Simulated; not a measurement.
Program: an electronic-structure code.

Input file:

```yaml
crystal:
  lattice:
    - [8.143253, 0.0, 0.0]
    - [0.0, 8.143253, 0.0]
    - [0.0, 0.0, 8.143253]
  atoms:
    - { symbol: Cl, position: [0.39493615, 0.52892739, 0.05598324] }
    - { symbol: Cl, position: [0.62972833, 0.43403024, 0.05182824] }
    - { symbol: Cl, position: [-0.02271324, -0.03399369, 1.00020169] }
    - { symbol: Cl, position: [-0.01709003, 0.22135944, 0.98781281] }
    - { symbol: Cl, position: [0.97947602, 0.61805665, 0.98381419] }
    - { symbol: Cl, position: [0.93331694, 0.6658515, 0.72411842] }
    - { symbol: Cl, position: [0.42820428, 1.0860183, 0.73582321] }
    - { symbol: Cl, position: [0.42920452, 0.83047216, 0.74320214] }
    - { symbol: Cl, position: [0.71709863, 0.75965484, 0.45985062] }
    - { symbol: Cl, position: [0.80992791, 0.82922102, 0.2460609] }
    - { symbol: Cl, position: [0.41685953, 0.48510122, 0.69223456] }
    - { symbol: Cl, position: [0.38295845, 0.51163488, 0.43995357] }
    - { symbol: Cl, position: [0.98606913, 0.23173367, 0.60706778] }
    - { symbol: Cl, position: [0.97975058, 0.2241333, 0.34683038] }
    - { symbol: Cl, position: [0.41973712, 0.06130886, 0.35817146] }
    - { symbol: Cl, position: [0.41768414, 0.07998149, 0.09822386] }
basis:
  ecutwfc: 420.0
kpoints:
  mp_grid: { grid: [1, 1, 1] }
hamiltonian:
  xc: pbe
  dispersion: d3bj
scf:
  occupations: { method: fermi_dirac, width: 0.05 }
  lower_state_search: "off"
  max_iter: 56
md:
  timestep: -0.5
  n_steps: 25
  ensemble: nvt_langevin
  temperature: 300.0
  initial_velocities: maxwell_boltzmann
  seed: 45928
  friction: 0.01
```

Command:

```bash
$ dft run input.yaml --threads 1 --pin off --max-ram 3072MiB --backend cpu --events-out ev --progress --plain --runs-dir out
```

Task: What happens when this is run?

Result: The input was rejected before any iteration.

```
Error: invalid value for `md.timestep`: must be finite and > 0; got -0.5 fs
```

Timing: the PBE-D3(BJ) dynamics run behind this (16 atoms in its input) lasted 0.02 s of wall time on one thread of Arm Neoverse V2. The host was shared, so the time is rough. The program was a development build.
